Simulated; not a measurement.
The first iterations of a band of Cl2H2Si + H2S (8 atoms, charge 0, multiplicity 1).

All numbers below come from RKS BHLYP-D4/def2-SVP.

```
movable images  : 7
climbing image  : yes
spring          : 5.0 eV/Å²
optimiser       : quadratic models (default)
start path      : through a guess of the saddle point
force threshold : 0.05 eV/Å
iteration limit : 60
end points      : relaxed
```

Image 0:

```xyz
8
Properties=species:S:1:pos:R:3
Si -0.170 -0.370 -0.155
H -0.768 -0.257 1.178
Cl 1.824 -0.852 0.021
Cl -0.351 1.420 -1.152
H -0.809 -1.407 -0.977
S 1.281 2.219 2.251
H 1.236 2.693 0.998
H 2.257 1.349 1.955
```

Image 8:

```xyz
8
Properties=species:S:1:pos:R:3
Si 0.619 0.456 -0.597
H -0.580 0.039 3.304
Cl 2.243 -0.389 -1.524
Cl -0.662 1.226 -1.994
H -0.059 -0.607 0.150
S 1.202 2.100 0.614
H 2.088 1.389 1.331
H -0.351 0.581 2.834
```

| iteration | highest image above the first end (eV) | largest band force component (eV/Å) |
| --- | --- | --- |
| 1 | 104.398 | 517.995 |
| 2 | 50.816 | 239.533 |
| 3 | 27.377 | 124.719 |
| 4 | 11.951 | 49.877 |
| 5 | 5.827 | 23.910 |
| 6 | 4.491 | 14.511 |
| 7 | 3.164 | 13.808 |
| 8 | 3.353 | 6.785 |
| 9 | 3.485 | 4.010 |
| 10 | 2.915 | 2.570 |
| 11 | 2.334 | 4.286 |
| 12 | 1.810 | 1.920 |
| 13 | 1.743 | 0.649 |
| 14 | 1.705 | 1.050 |
| 15 | 1.673 | 0.568 |
| 16 | 1.662 | 0.799 |

Problem. Does the band converge within its limit, and where does its top end?

Solution. The run converged. It ended after 48 iterations with the highest image 2.562 eV above the first end. The profile has 2 maxima (images 1, 6) with wells between them (image 4): this band takes more than one step, which may be the mechanism or a detour left from its start path. Neighbouring images differ by up to 2.5 eV, so the band resolves the path poorly. A vibrational analysis at the climbing image gives one clearly imaginary mode, 1462i cm⁻¹: a first-order saddle point. The orbitals stay closed-shell, which can raise the energy where a bond breaks towards radicals; this wasn't checked here.

Time of the run: 11 min on 2 threads of Arm Neoverse V1, on a shared host, peak memory 0.22 GiB.
